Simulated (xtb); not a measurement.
Br$_{2}$Pb (SMILES [Br][Pb][Br]), singlet, geometry from GFN2-xTB (such geometries of metal compounds can be far from the true shape), atoms displaced at random by about 0.05 Å a coordinate.

xtb was given this input:
```
$ xtb mol.xyz --gfn 2 --opt --json

# file mol.xyz
3

Pb    -0.04693857     0.04091986     0.70387958
Br     1.10454836    -1.65565360    -0.95664736
Br    -1.13322657     1.63707534    -0.90052422
```

### Question
What does this run give for the total energy at the end of the optimisation, HOMO-LUMO gap?

### Answer

```
Item                                                 Value
-------------------------------------------  -------------
total energy at the end of the optimisation  -10.604999 Ha
HOMO-LUMO gap                                      2.64 eV
```
